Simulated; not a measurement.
`CO[Si]([SiH3])(Cl)Cl` + `B[SiH2]F` → `CO[Si](F)(Cl)Cl` + `B[SiH2][SiH3]`  (redistribution)

Gas-phase electronic energies from the program, PBE0-D4/def2-TZVP geometries. CCSD(T)/CBS is the MP2 limit (def2-TZVPP, def2-QZVPP) plus CCSD(T) − MP2 in def2-TZVPP, frozen cores. DFT in def2-TZVPP. Each species was taken in one conformer, which may not be the lowest.

| species | r2SCAN energy (Eh) |
| --- | --- |
| `CO[Si]([SiH3])(Cl)Cl` | -1616.39211 |
| `B[SiH2]F` | -416.57475 |
| `CO[Si](F)(Cl)Cl` | -1425.04068 |
| `B[SiH2][SiH3]` | -607.93957 |

Task: Work out ΔE.

Result: ΔE = (-1425.04068) + (-607.93957) − (-1616.39211) − (-416.57475) = -0.01339 Eh = -8.4 kcal/mol. CCSD(T)/CBS gives -6.4 kcal/mol.

Largest T1 diagnostic among the species: 0.014.

At CCSD(T), def2-SVP lies −1.3 kcal/mol from the extrapolated value and def2-TZVPP −0.8 kcal/mol. In def2-TZVPP, CCSD(T) changes the Hartree–Fock value by −1.8 kcal/mol (the triples alone add −0.2 kcal/mol) and MP2 changes it by −1.1 kcal/mol.

Wall-clock times of runs on species here: PBE0-D4/def2-TZVP vibrational analysis (3 runs), 31 s to 2 min each. They ran on 2 to 4 threads of Arm Neoverse V1 or Intel Xeon Platinum 8488C (where recorded). Some shared hosts; development build.
